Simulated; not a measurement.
Mt, configuration [Rn] 5f14 6d7 6f2 (a chosen configuration; the ground configuration is not known). Method: Dirac Kohn-Sham, B86b exchange with PBE correlation, spin-unpolarised, spherical densities, finite nucleus; open shells fill j = l - 1/2 first; Fermi nuclear charge, rms radius 6.02 fm (estimated from 0.836 A^(1/3) + 0.57 fm); computed with a radial shooting solver on a logarithmic mesh with Libxc functionals.

Spin-orbit splittings of the eigenvalues, e(l+1/2) - e(l-1/2), with zeta = 2 splitting/(2l+1) and mean radii in bohr:

| shell | occ. | splitting (eV) | zeta (eV) | <r> j=l-1/2 | <r> j=l+1/2 |
|---|---|---|---|---|---|
| 2p | 6 | 9297 | 6198 | 0.03319 | 0.04605 |
| 3p | 6 | 2233 | 1489 | 0.1038 | 0.1267 |
| 3d | 10 | 394.8 | 157.9 | 0.1082 | 0.1145 |
| 4p | 6 | 629.0 | 419.3 | 0.2364 | 0.2785 |
| 4d | 10 | 104.5 | 41.82 | 0.2703 | 0.2817 |
| 4f | 14 | 30.39 | 8.683 | 0.2615 | 0.2669 |
| 5p | 6 | 175.6 | 117.0 | 0.4885 | 0.5730 |
| 5d | 10 | 25.24 | 10.10 | 0.6108 | 0.6371 |
| 5f | 14 | 4.911 | 1.403 | 0.7680 | 0.7876 |
| 6p | 6 | 33.35 | 22.23 | 1.082 | 1.326 |
| 6d | 7 | 2.428 | 0.9714 | 1.791 | 1.914 |
| 6f | 2 | 0.001602 | 0.0004578 | 10.37 | 10.39 |
| 7p | 0 | 3.531 | 2.354 | 2.949 | 3.692 |
| 7d | 0 | 0.1286 | 0.05142 | 6.791 | 7.129 |

The run behind this took 0.24 s of wall time on one thread (processor not recorded).
